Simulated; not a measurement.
Consider the formal exchange of groups at a Zn–Br bond: `[F][Zn][Br]` + `BCCl` → `B[CH](Cl)[Zn][F]` + HBr.

Computed with an electronic-structure code on PBE0-D4/def2-TZVP structures; ΔE is electronic, products minus reactants. CBS: MP2 limit from def2 TZ/QZ plus the TZ coupled-cluster correction, frozen cores. DFT in def2-TZVPP. For Br outer-core shells are correlated without core-valence functions, which leaves a few kJ/mol of doubt a bond. Scalar relativity is left out up to krypton. One conformer a species, not always the lowest.

CCSD(T)/CBS gives +113.9 kJ/mol.

(1) Another level gave +89.9 kJ/mol. Which?
A. PBE0-D4/def2-TZVPP
B. PBE/def2-TZVPP
C. HF/def2-TZVPP
D. r2SCAN-D4/def2-TZVPP

Largest T1 diagnostic among the species: 0.015.

Results:

(1) B. PBE 89.9, r2SCAN-D4 100.1, PBE0-D4 104.5, HF/def2-TZVPP 173.4 kJ/mol.

From PBE to PBE0 (25 % exact exchange), in def2-TZVPP and without D4, ΔE moves by +17.7 kJ/mol. In def2-TZVPP, CCSD(T) changes the Hartree–Fock value by −70.8 kJ/mol (the triples alone add −11.1 kJ/mol) and MP2 by −73.8 kJ/mol. The D4 term adds −5.9 kJ/mol with B3LYP and −3.2 kJ/mol with PBE0; it sums over pairs of atoms, weighted by their polarisabilities, and B3LYP, whose exchange is more repulsive, gets the larger term.

B3LYP here is the variant with VWN-RPA as its local correlation; programs differ in this.

Wall times of runs on species here (2 to 8 atoms): PBE0-D4/def2-TZVPP single point (4 runs), 0.5 to 3.2 s each; PBE0-D4/def2-TZVP vibrational analysis (3 runs), 3.5 to 53 s each. They ran on 2 to 4 threads of various AMD EPYC and Arm Neoverse processors. The hosts were shared, so the times are rough. The program was a development build.
